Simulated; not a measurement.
Values are calculated unless marked as measured or tabulated.
All-electron atom: Am in [Rn] 5f7 7s2. Level of theory: Dirac Kohn-Sham, PBE, spin-unpolarised, spherical densities, point nucleus; open shells fill j = l - 1/2 first (a radial shooting solver on a logarithmic mesh with Libxc functionals).

Unscreened Slater integrals over Kohn-Sham orbitals (cm^-1). Large and small components are both included.

integral,value
"F0(5f7/2,5f7/2)",144110
"F2(5f7/2,5f7/2)",68795
"F4(5f7/2,5f7/2)",44122
"F6(5f7/2,5f7/2)",32125
"F0(5f7/2,5f5/2)",147310
"F2(5f7/2,5f5/2)",70590
"F4(5f7/2,5f5/2)",45345
"G2(5f7/2,5f5/2)",70496
"G4(5f7/2,5f5/2)",45299
"G6(5f7/2,5f5/2)",33008
"F0(5f7/2,7s1/2)",61313
"G3(5f7/2,7s1/2)",4324.4
"F0(5f7/2,6p3/2)",119230
"F2(5f7/2,6p3/2)",52708
"G2(5f7/2,6p3/2)",36879
"G4(5f7/2,6p3/2)",26566
"F0(5f5/2,5f5/2)",150670
"F2(5f5/2,5f5/2)",72551
"F4(5f5/2,5f5/2)",46695
"F0(5f5/2,7s1/2)",61609
"G3(5f5/2,7s1/2)",3847.4
"F0(5f5/2,6p3/2)",121020
"F2(5f5/2,6p3/2)",52744
"G2(5f5/2,6p3/2)",35771
"G4(5f5/2,6p3/2)",25961
"F0(7s1/2,7s1/2)",48487
"F0(7s1/2,6p3/2)",60040
"G1(7s1/2,6p3/2)",6733.8
"F0(6p3/2,6p3/2)",108170
"F2(6p3/2,6p3/2)",58772

Time and hardware: the calculation behind this took 0.25 s of wall time on one thread (processor not recorded).
